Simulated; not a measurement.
One change: `CO[SiH2]OC` becomes `CO[SiH2]CN`.

PBE0-D4/def2-TZVP geometries, multiplicity 1. Each molecule was computed in one conformer, which needn't be the lowest.

```csv
property,`CO[SiH2]OC`
size of the dipole moment (PBE/def2-TZVPP) / D,1.08
size of the dipole moment (B3LYP/def2-TZVPP) / D,1.08
HOMO–LUMO gap (B3LYP/def2-TZVPP) / eV,8.66
HOMO energy (ωB97M-V/def2-TZVPP) / eV,-10.67
LUMO energy (ωB97M-V/def2-TZVPP) / eV,2.48
HOMO–LUMO gap (PBE0/def2-TZVPP) / eV,9.18
```

Question: What does the change do to each property? (Estimate.)

Answer: the program gave:
```json
{"property": "size of the dipole moment (PBE/def2-TZVPP) / D", "`CO[SiH2]CN`": "1.91", "shift": "0.83"}
{"property": "size of the dipole moment (B3LYP/def2-TZVPP) / D", "`CO[SiH2]CN`": "1.94", "shift": "0.86"}
{"property": "HOMO–LUMO gap (B3LYP/def2-TZVPP) / eV", "`CO[SiH2]CN`": "7.16", "shift": "-1.50"}
{"property": "HOMO energy (ωB97M-V/def2-TZVPP) / eV", "`CO[SiH2]CN`": "-9.27", "shift": "1.40"}
{"property": "LUMO energy (ωB97M-V/def2-TZVPP) / eV", "`CO[SiH2]CN`": "2.27", "shift": "-0.21"}
{"property": "HOMO–LUMO gap (PBE0/def2-TZVPP) / eV", "`CO[SiH2]CN`": "7.68", "shift": "-1.50"}
```

With PBE0 the HOMO rises by 1.35 eV and the LUMO falls by 0.15 eV, so the gap narrows by about 1.50 eV. PBE moves the HOMO by 1.24 eV and ωB97M-V by 1.40 eV. Dipoles are sizes alone; their direction can turn.

B3LYP here is the variant with VWN-RPA as its local correlation; programs differ in this.

Positive LUMOs are unbound, so they and the gaps depend on the basis.

Wall-clock times of runs on species here (13 to 14 atoms): PBE0-D4/def2-TZVPP single point (2 runs), 3.3 to 4.4 s each; B97M-V/def2-TZVPP single point, 8.5 s; wB97M-V/def2-TZVPP single point (2 runs), 11 to 17 s each; PBE0-D4/def2-TZVP relaxation (2 runs), 52 to 53 s each; PBE0-D4/def2-TZVP vibrational analysis, 3.4 min. They ran on 4 threads of Arm Neoverse V1 or Intel Xeon Platinum 8259CL. The hosts were shared, and the program was a development build.
